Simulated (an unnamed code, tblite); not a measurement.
Cost and result up the ladder for Al(NMe2)3 (C6H18AlN3) (28 atoms). Total charge 0; singlet. Geometry: r2SCAN-D4/def2-SVP.

```
atom    x (Å)    y (Å)    z (Å)
 Al1  -0.0003   0.0002  -0.0023
  N2   0.0649   1.4262  -1.0837
  C3   0.6333   2.6985  -0.6974
  C4  -0.4417   1.4336  -2.4379
  H5   1.4756   2.9940  -1.3589
  H6   1.0227   2.6582   0.3331
  H7  -0.1105   3.5230  -0.7422
  H8  -0.8814   0.4569  -2.6985
  H9  -1.2319   2.2015  -2.5803
 H10   0.3525   1.6528  -3.1836
 N11   0.0123  -1.6521  -0.6929
 C12  -0.6014  -2.7929  -0.0501
 C13   0.6361  -1.9945  -1.9516
 H14  -1.3844  -3.2561  -0.6879
 H15  -1.0809  -2.4989   0.8980
 H16   0.1347  -3.5928   0.1810
 H17   1.1061  -1.1096  -2.4112
 H18   1.4286  -2.7630  -1.8258
 H19  -0.0916  -2.4053  -2.6841
 N20  -0.0782   0.2266   1.7727
 C21  -0.6743   1.3794   2.4102
 C22   0.4481  -0.7241   2.7267
 H23  -1.5120   1.0943   3.0821
 H24  -1.0781   2.0788   1.6598
 H25   0.0553   1.9410   3.0325
 H26   0.9082  -1.5836   2.2122
 H27   1.2271  -0.2709   3.3763
 H28  -0.3387  -1.1213   3.4037
```

The unnamed code on 2 threads of AMD EPYC 7R13 on a shared host and a share (18 GiB) of an NVIDIA H100 80GB HBM3; xTB runs through tblite. Times are rough, summed over both states, and most runs start from the orbitals of an earlier one. PBE0-D4/def2-TZVP serves as the yardstick here, not as an exact answer. The other state is a doublet.

The xTB rows come from tblite. HSE06 is defined as in plane-wave codes, on full-range PBE exchange. Single mean-field runs in def2-TZVP are fitted with def2-universal-jkfit.

Run but left out: PBE-D4/def2-TZVP (charge +1 doublet: an occupied level 0.14 eV above an empty one).

Raw xTB energies of ions are shifted by several eV.

```csv
level,functions,wall time,vertical IE (eV),difference from PBE0-D4/def2-TZVP (eV)
GFN2-xTB,63,-,11.47,3.99
GFN1-xTB,81,-,11.82,4.34
HSE06-D4/def2-TZVP (with forces),424,7 s,7.44,-0.04
PBE0-D4/def2-TZVP,424,7.8 s,7.48,0.00
```
